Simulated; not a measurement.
The numbers below are computed, except where a source is named.
All-electron atom: Sg3+ in [Rn] 5f14 6d3. Code: a radial shooting solver on a logarithmic mesh with Libxc functionals. Model: scalar-relativistic Kohn-Sham, exchange-only B88, spin-polarised, spherical densities, point nucleus; open shells are filled with parallel spins first (spin-orbit coupling, left out, can overturn this in heavy ions).

Normalised radial functions P(r) = r R(r), r in bohr:

r	6p down
0.001012	0.0045
0.001361	0.0070
0.001845	0.0111
0.0025	0.0176
0.003388	0.0275
0.004592	0.0425
0.006223	0.0644
0.008367	0.0936
0.01134	0.1315
0.01537	0.1722
0.02083	0.2020
0.02823	0.1953
0.03825	0.1209
0.05184	-0.0330
0.0697	-0.2079
0.09447	-0.2742
0.128	-0.0886
0.1735	0.2576
0.2352	0.3643
0.3187	-0.0353
0.4285	-0.5090
0.5807	-0.3667
0.787	0.3871
1.067	0.9735
1.446	0.9373
1.959	0.5307
2.634	0.1890
3.57	0.0371
4.838	0.0035
6.557	0.0001

6p down: eigenvalue -65.692 eV, 4 radial nodes at r = 0.0490, 0.139, 0.313, 0.682 bohr, <r> = 1.35 bohr, 90 % of the charge inside 1.94 bohr.

Time and hardware: the run behind this took 0.51 s of wall time on one thread (processor not recorded).
